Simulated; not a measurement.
ClGe, charge +1, singlet, at a GFN2-xTB geometry (a state made from the parent by changing its charge); WB97M-V/def2-SVPD.

The program was given this input:
Input:
```yaml
crystal:
  periodic: [false, false, false]
  atoms:
    - {symbol: Cl, position_ang: [-0.00000000, -0.00000000, -1.31702698]}
    - {symbol: Ge, position_ang: [0.00000000, 0.00000000, 0.69967058]}
basis:
  gaussian:
    orbitals: def2-SVPD
hamiltonian:
  xc: {name: wB97M-V}
total_charge: 1
```

### Question
Write the output that the program gives for this input, abridged.

### Answer

```
Functional definition: wB97M-V
611 factors; integrals over basis functions are off by at most 5.6e-4 eV
184 factors; integrals over basis functions are off by at most 3.3e-5 eV
mean field evaluation 1: about -69015.0278 eV, gradient 3.6e1 eV
mean field evaluation 2: about -69014.3582 eV, gradient 4.3e1 eV
mean field evaluation 4: about -69019.0571 eV, gradient 1.5e0 eV
mean field evaluation 8: about -69019.0684 eV, gradient 8.8e-2 eV
mean field evaluation 16: about -69019.0684 eV, gradient 5.1e-5 eV
mean field -69019.06844184 eV, -2536.4039824327 hartree, gradient 5.1e-5 eV, S^2 0.000000; 0 other end points of the search recorded, 0 dependent functions left out
reference -69019.06848855 eV, -2536.4039841492 hartree; 24, 24 occupied and 41, 41 virtual orbitals, 611 factors
Total energy: -69019.06848855 eV, -2536.4039841492 hartree
```
